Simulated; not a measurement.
Neutral tennessine, configuration [Rn] 5f14 6d10 7s1 7p5 6f1 (a chosen configuration; the ground configuration is not known). Calculated with a radial shooting solver on a logarithmic mesh with Libxc functionals: Dirac Kohn-Sham, SOGGA, spin-unpolarised, spherical densities, finite nucleus; open shells are shared between the two j in proportion to 2j + 1; Fermi nuclear charge, rms radius 6.13 fm (estimated from 0.836 A^(1/3) + 0.57 fm).

Normalised radial functions P(r) = r R(r) (large component), r in bohr:

```
   r/bohr * 7p3/2, o 6f7/2 (the largest magnitude, 0.682, reaches the edge; | marks zero, & curves that meet)
 0.001087                             &
 0.001317                             &
 0.001583                             &
 0.001903                             &
 0.002288                             &
 0.002772                             &
 0.003332                             &
 0.004005                             o*
 0.004814                             o*
 0.005833                             o*
 0.007011                             o*
 0.008428                             o *
  0.01013                             o *
  0.01227                             o  *
  0.01475                             o  *
  0.01774                             o  *
  0.02132                             o   *
  0.02583                             o  *
  0.03105                             o  *
  0.03732                             o *
  0.04486                             &
  0.05436                           * o
  0.06534                         *   o
  0.07853                        *    o
   0.0944                         *   o
   0.1144                           * o
   0.1375                             o *
   0.1653                             o    *
   0.1986                             o     *
   0.2407                             o   *
   0.2893                            *o
   0.3478                      *      o
    0.418                    *        o
   0.5065                        *    o
   0.6088                             o  *
   0.7318                             o         *
   0.8797                             o             *
    1.066                             o         *
    1.281                             *o
     1.54                 *           |o
    1.851       *                     |o
    2.243  *                          |o
    2.696  *                          |o
    3.241      *                      | o
    3.895             *               | o
     4.72                   *         | o
    5.673                        *    |  o
    6.819                           * |   o
    8.197                            *|    o
    9.932                             *      o
    11.94                             *        o
    14.35                             *         o
    17.25                             *          o
     20.9                             *        o
    25.12                             *     o
     30.2                             *  o
     36.3                             *o
    43.98                             &
    52.87                             &
```

7p3/2: eigenvalue -10.632 eV, 5 radial nodes at r = 0.0458, 0.127, 0.279, 0.575, 1.28 bohr, <r> = 2.82 bohr, 90 % of the charge inside 4.10 bohr. 6f7/2: eigenvalue -0.408 eV, 2 radial nodes at r = 0.275, 0.800 bohr, <r> = 17.1 bohr, 90 % of the charge inside 23.8 bohr.

The run behind this took 0.37 s (wall time) on one thread (processor not recorded).
